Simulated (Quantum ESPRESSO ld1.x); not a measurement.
All-electron atom: U in [Rn] 5f3 6d1 7s2.

Calculated with ld1.x of Quantum ESPRESSO 7.5: scalar-relativistic Kohn-Sham, BLYP, spin-unpolarised, spherical densities, point nucleus.

Energy parts (eV):
total: -761383.6
kinetic: 896730.1
electron-nucleus: -1928538.9
Hartree: 283298.1
exchange-correlation: -12872.9

Orbitals (lengths in bohr, moments of r in powers of bohr; <r^-3> diverges for s and p1/2):
[
 {"orbital": "1s", "occ.": "2", "eigenvalue (eV)": "-116120.458", "<1/r>": "123.1", "<r^-3>": "-", "<r^4>": "1.950e-07"},
 {"orbital": "2s", "occ.": "2", "eigenvalue (eV)": "-21711.419", "<1/r>": "28.98", "<r^-3>": "-", "<r^4>": "0.00002673"},
 {"orbital": "2p", "occ.": "6", "eigenvalue (eV)": "-18024.644", "<1/r>": "24.15", "<r^-3>": "47550", "<r^4>": "0.00002441"},
 {"orbital": "3s", "occ.": "2", "eigenvalue (eV)": "-5481.323", "<1/r>": "10.68", "<r^-3>": "-", "<r^4>": "0.0009437"},
 {"orbital": "3p", "occ.": "6", "eigenvalue (eV)": "-4458.535", "<1/r>": "9.319", "<r^-3>": "11530", "<r^4>": "0.001128"},
 {"orbital": "3d", "occ.": "10", "eigenvalue (eV)": "-3574.479", "<1/r>": "8.647", "<r^-3>": "1281", "<r^4>": "0.0008711"},
 {"orbital": "4s", "occ.": "2", "eigenvalue (eV)": "-1396.396", "<1/r>": "4.657", "<r^-3>": "-", "<r^4>": "0.01910"},
 {"orbital": "4p", "occ.": "6", "eigenvalue (eV)": "-1062.516", "<1/r>": "4.092", "<r^-3>": "3031", "<r^4>": "0.02659"},
 {"orbital": "4d", "occ.": "10", "eigenvalue (eV)": "-727.559", "<1/r>": "3.697", "<r^-3>": "306.7", "<r^4>": "0.03347"},
 {"orbital": "4f", "occ.": "14", "eigenvalue (eV)": "-372.484", "<1/r>": "3.353", "<r^-3>": "68.44", "<r^4>": "0.03874"},
 {"orbital": "5s", "occ.": "2", "eigenvalue (eV)": "-310.082", "<1/r>": "2.099", "<r^-3>": "-", "<r^4>": "0.3457"},
 {"orbital": "5p", "occ.": "6", "eigenvalue (eV)": "-206.925", "<1/r>": "1.808", "<r^-3>": "716.5", "<r^4>": "0.5727"},
 {"orbital": "5d", "occ.": "10", "eigenvalue (eV)": "-98.686", "<1/r>": "1.498", "<r^-3>": "58.87", "<r^4>": "1.189"},
 {"orbital": "5f", "occ.": "3", "eigenvalue (eV)": "-3.105", "<1/r>": "0.9070", "<r^-3>": "5.393", "<r^4>": "22.15"},
 {"orbital": "6s", "occ.": "2", "eigenvalue (eV)": "-47.668", "<1/r>": "0.8962", "<r^-3>": "-", "<r^4>": "8.380"},
 {"orbital": "6p", "occ.": "6", "eigenvalue (eV)": "-23.015", "<1/r>": "0.7093", "<r^-3>": "114.4", "<r^4>": "21.09"},
 {"orbital": "6d", "occ.": "1", "eigenvalue (eV)": "-2.163", "<1/r>": "0.3952", "<r^-3>": "3.551", "<r^4>": "358.9"},
 {"orbital": "7s", "occ.": "2", "eigenvalue (eV)": "-4.097", "<1/r>": "0.3080", "<r^-3>": "-", "<r^4>": "552.7"}
]

The highest occupied level is 6d at -2.163 eV. The density falls to 0.001 e/bohr^3 at r = 5.37 bohr. Summed over all electrons, <r^2> = 105.4 bohr^2, which gives a Langevin (diamagnetic) susceptibility term of -83.4 x 10^-6 cm^3/mol.

The calculation behind this needed 0.9 s (wall time) on one thread of Intel Xeon at 2.6 GHz. The host was shared with other jobs, which can slow a run.
